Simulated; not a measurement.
Born–Oppenheimer molecular dynamics of H$_{3}$OSeSi (6 atoms, charge -1, multiplicity 1). It goes on from the last frame of an earlier run, with new velocities.

The calculation used RKS LDA/def2-SVP.

- ensemble: NVE (velocity Verlet)
- time step: 1 fs
- steps asked: 150
- starting velocities drawn for: 300 K
- seed: 385296

Frames 2 fs apart, positions in Å, forces in eV/Å.

Velocities at 110.0 fs (Å/ps):

```
O 3.42 1.51 0.52
Si -4.52 -1.74 -1.70
Se 0.45 -0.16 0.06
H 23.72 -5.64 21.80
H 3.08 37.00 2.83
H 9.39 5.64 9.61
```

```xyz
6
Properties=species:S:1:pos:R:3:forces:R:3 time_fs=110.0 energy_less_start_eV=-0.036 T=368
O -0.985 -1.355 -0.802 0.12 0.49 0.31
Si -0.484 0.088 -0.396 -0.45 -0.54 0.16
Se 0.979 0.279 1.573 -0.83 0.77 -0.03
H 0.272 0.814 -1.487 0.33 0.27 -0.11
H -1.516 1.191 0.089 0.43 -0.39 0.03
H 1.931 -0.781 1.313 0.40 -0.60 -0.35
6
Properties=species:S:1:pos:R:3:forces:R:3 time_fs=112.0 energy_less_start_eV=-0.020 T=338
O -0.978 -1.352 -0.800 -0.17 0.08 0.15
Si -0.493 0.084 -0.399 -0.11 0.28 0.49
Se 0.980 0.279 1.573 -0.67 0.52 -0.05
H 0.326 0.808 -1.446 0.24 0.22 -0.18
H -1.501 1.255 0.095 0.54 -0.74 -0.11
H 1.957 -0.780 1.325 0.18 -0.36 -0.31
6
Properties=species:S:1:pos:R:3:forces:R:3 time_fs=114.0 energy_less_start_eV=-0.003 T=304
O -0.971 -1.348 -0.798 -0.46 -0.37 -0.02
Si -0.502 0.081 -0.402 0.55 1.02 0.59
Se 0.980 0.279 1.573 -0.28 0.05 -0.11
H 0.388 0.810 -1.411 0.00 0.06 -0.09
H -1.465 1.292 0.096 0.44 -0.85 -0.16
H 1.989 -0.793 1.326 -0.25 0.10 -0.20
6
Properties=species:S:1:pos:R:3:forces:R:3 time_fs=116.0 energy_less_start_eV=0.022 T=257
O -0.966 -1.345 -0.797 -0.69 -0.74 -0.17
Si -0.511 0.079 -0.404 1.35 1.45 0.54
Se 0.980 0.279 1.573 -0.01 -0.29 -0.14
H 0.450 0.814 -1.381 -0.27 -0.12 0.01
H -1.413 1.297 0.092 0.16 -0.70 -0.11
H 2.012 -0.803 1.319 -0.54 0.41 -0.13
6
Properties=species:S:1:pos:R:3:forces:R:3 time_fs=118.0 energy_less_start_eV=0.047 T=207
O -0.962 -1.344 -0.796 -0.83 -0.94 -0.26
Si -0.518 0.079 -0.405 2.14 1.33 0.39
Se 0.980 0.279 1.573 0.00 -0.33 -0.09
H 0.502 0.814 -1.350 -0.46 -0.24 0.03
H -1.356 1.275 0.083 -0.30 -0.25 0.05
H 2.015 -0.798 1.308 -0.55 0.42 -0.11
6
Properties=species:S:1:pos:R:3:forces:R:3 time_fs=120.0 energy_less_start_eV=0.083 T=139
O -0.961 -1.345 -0.795 -0.87 -0.90 -0.28
Si -0.522 0.080 -0.405 2.71 0.70 0.20
Se 0.981 0.279 1.573 -0.27 -0.06 0.02
H 0.537 0.804 -1.318 -0.51 -0.24 -0.04
H -1.310 1.245 0.076 -0.81 0.37 0.28
H 1.998 -0.777 1.291 -0.25 0.13 -0.18
6
Properties=species:S:1:pos:R:3:forces:R:3 time_fs=122.0 energy_less_start_eV=0.105 T=97
O -0.961 -1.349 -0.795 -0.80 -0.64 -0.23
Si -0.522 0.083 -0.405 2.76 0.04 0.16
Se 0.981 0.279 1.573 -0.68 0.36 0.18
H 0.552 0.786 -1.288 -0.42 -0.13 -0.19
H -1.295 1.228 0.080 -1.04 0.69 0.37
H 1.972 -0.752 1.268 0.19 -0.32 -0.29
6
Properties=species:S:1:pos:R:3:forces:R:3 time_fs=124.0 energy_less_start_eV=0.069 T=165
O -0.963 -1.353 -0.795 -0.66 -0.25 -0.13
Si -0.518 0.086 -0.405 2.12 -0.22 0.43
Se 0.981 0.279 1.573 -0.89 0.58 0.26
H 0.551 0.763 -1.265 -0.22 0.06 -0.39
H -1.318 1.235 0.098 -0.78 0.38 0.19
H 1.952 -0.739 1.234 0.43 -0.55 -0.36
6
Properties=species:S:1:pos:R:3:forces:R:3 time_fs=126.0 energy_less_start_eV=0.018 T=263
O -0.967 -1.359 -0.796 -0.46 0.20 -0.01
Si -0.512 0.088 -0.405 1.14 -0.27 0.81
Se 0.980 0.279 1.573 -0.66 0.32 0.15
H 0.542 0.742 -1.258 0.00 0.26 -0.56
H -1.370 1.256 0.121 -0.24 -0.21 -0.13
H 1.948 -0.746 1.186 0.22 -0.31 -0.26
6
Properties=species:S:1:pos:R:3:forces:R:3 time_fs=128.0 energy_less_start_eV=0.009 T=282
O -0.972 -1.364 -0.797 -0.25 0.64 0.12
Si -0.504 0.090 -0.403 0.34 -0.39 0.97
Se 0.979 0.280 1.573 -0.21 -0.16 -0.10
H 0.533 0.731 -1.271 0.08 0.37 -0.58
H -1.432 1.270 0.141 0.24 -0.62 -0.37
H 1.952 -0.763 1.129 -0.19 0.16 -0.03
6
Properties=species:S:1:pos:R:3:forces:R:3 time_fs=130.0 energy_less_start_eV=0.013 T=276
O -0.978 -1.367 -0.798 -0.03 0.99 0.24
Si -0.496 0.092 -0.400 -0.08 -0.55 0.79
Se 0.978 0.280 1.573 0.09 -0.50 -0.35
H 0.526 0.734 -1.307 -0.05 0.32 -0.39
H -1.484 1.261 0.146 0.53 -0.74 -0.46
H 1.949 -0.775 1.071 -0.46 0.49 0.17
6
Properties=species:S:1:pos:R:3:forces:R:3 time_fs=132.0 energy_less_start_eV=-0.016 T=330
O -0.983 -1.368 -0.798 0.18 1.19 0.33
Si -0.487 0.093 -0.396 -0.20 -0.72 0.37
Se 0.977 0.280 1.573 0.13 -0.53 -0.47
H 0.517 0.749 -1.357 -0.26 0.17 -0.06
H -1.518 1.224 0.134 0.60 -0.62 -0.42
H 1.928 -0.769 1.018 -0.45 0.51 0.25
```

Of the whole run (150 fs, mean temperature of the second half 272 K): The conserved energy stayed within 0.28 meV per atom of its start (net change -0.03 meV per atom), so the integration is sound. A run of 0.15 ps of so small a system gives no equilibrium averages. Limits of this set-up: an anion without diffuse functions, the dipole of an ion depends on the origin.

Time of the run: 2 min on 1 thread of Arm Neoverse V2 (shared host), peak memory 0.1 GiB.
